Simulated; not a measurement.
Reactions of `CB(S)CF`.

Isolated molecules relaxed with PBE0-D4/def2-TZVP; ΔE leaves out vibrations. CBS: MP2 limit from def2 TZ/QZ plus the TZ coupled-cluster correction, frozen cores. This one scheme is used for every species. DFT in def2-TZVPP. No spin–orbit coupling; open shells (•) take unrestricted orbitals. def2 core potentials past Kr. For Br, In outer-core shells are correlated without core-valence functions, which leaves a few kJ/mol of doubt a bond. Scalar relativity is left out up to krypton. Each species was taken in one conformer, which may not be the lowest. Close contacts that the SMILES don't draw, and that count in the energies: S···B 2.15 Å in `BCC(F)S`.

| reaction | PBE-D4 (kJ/mol) | PBE0-D4 (kJ/mol) | CCSD(T)/CBS(def2) (kJ/mol) |
| --- | --- | --- | --- |
| `CB(S)CF` + `OB(O)Br` → `CB(S)Br` + `OB(O)CF` | 14 | 15 | 12 |
| `CB(S)CF` → `BCC(F)S` | 150 | 156 | 163 |
| `CB(S)CF` → `C[B]S`• + `[CH2]F`• | 416 | 417 | 433 |
| `CB(S)CF` + H₂ → `CBCF` + H₂S | 82 | 76 | 74 |
| `CB(S)CF` + HBr → `CB(Br)CF` + H₂S | 2 | 0 | -5 |
| `CB(S)CF` + `C[Si]1(Cl)CO1` → `CB(Cl)CF` + `C[Si]1(S)CO1` | 25 | 25 | 25 |
| `CB(S)CF` + CH₃OH → `COB(C)S` + fluoromethane | -121 | -123 | -129 |
| `CB(S)CF` + `[CH3][In]([SiH3])[Cl]` → `CB([SiH3])CF` + `[CH3][In]([SH])[Cl]` | 51 | 50 | 45 |
| `CB(S)CF` → `CBSCF` | 38 | 41 | 41 |
| `CB(S)CF` + silanol → `CB(S)O[SiH3]` + fluoromethane | -112 | -116 | -121 |

Largest T1 diagnostic: 0.015, for `C[B]S`•.

Wall times of runs on species here (2 to 13 atoms): PBE-D4/def2-TZVPP single point (24 runs), 0.1 to 4.6 s each on 2 to 4 threads; CCSD(T)/def2-TZVPP single point (24 runs), 0.1 s to 6.3 min each on 2 to 4 threads, plus one NVIDIA H100 GPU for one of the runs. They ran on various AMD EPYC, Arm Neoverse and Intel Xeon processors (where recorded). Some hosts and some GPUs were shared with other jobs. The program was a development build.
